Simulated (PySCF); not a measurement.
`N#C[C@@H]1CCO[S@@]1=O`, C4H5NO2S

Geometry:
| atom | x (Å) | y (Å) | z (Å) |
| --- | --- | --- | --- |
| N1 | 3.235 | 0.344 | 0.317 |
| C2 | 2.110 | 0.189 | 0.460 |
| C3 | 0.710 | 0.004 | 0.641 |
| C4 | -0.004 | -0.720 | -0.491 |
| C5 | -1.487 | -0.457 | -0.234 |
| O6 | -1.624 | 0.841 | 0.310 |
| S7 | -0.218 | 1.670 | 0.590 |
| O8 | 0.233 | 2.310 | -0.615 |
| H9 | 0.497 | -0.435 | 1.619 |
| H10 | 0.301 | -0.272 | -1.440 |
| H11 | 0.215 | -1.787 | -0.516 |
| H12 | -1.896 | -1.168 | 0.495 |
| H13 | -2.076 | -0.518 | -1.153 |

Computed with TDDFT CAM-B3LYP/def2-SVPD circular dichroism and optical rotation, one conformer, gas phase in PySCF 2.14.0. Geometry: GFN2-xTB.

Stereocentres: C3 S, S7 S.

Task: Give the optical rotatory dispersion at 633, 589.3, 546, 436, 405, 365, 355 nm.

Result: [α] in deg dm⁻¹ (g/mL)⁻¹:
```tsv
λ (nm)	origin-invariant length gauge	modified velocity gauge	length gauge (centre of mass)	isotropic polarisability (au)
633	+265.4	+263.6	+267.0	76.3
589.3	+310.3	+308.0	+312.1	76.6
546	+367.3	+364.3	+369.6	76.9
436	+615.0	+607.7	+619.2	78.4
405	+733.6	+723.5	+738.8	79.1
365	+947.7	+931.4	+955.2	80.3
355	+1016.4	+997.7	+1024.7	80.7
```

Task: And for the mirror image at 589.3 nm?

Result: -310.3 deg dm⁻¹ (g/mL)⁻¹ (origin-invariant length gauge): the same size and the opposite sign.

Task: What is the molar rotation [Φ] = [α]·M/100 of the geometry above at 589.3 nm?

Result: With M = 131.15 g/mol, +406.9 deg cm² dmol⁻¹ (origin-invariant length gauge).

The first excitation lies at 5.66 eV (219 nm) with R = -14.1 × 10⁻⁴⁰ esu² cm² (velocity form).

Time and hardware: the PySCF run behind this (13 atoms in its input) took 69 s (wall time) on one thread of Intel Xeon 6975P-C, with a peak memory of 0.99 GiB. The host was shared with other jobs.
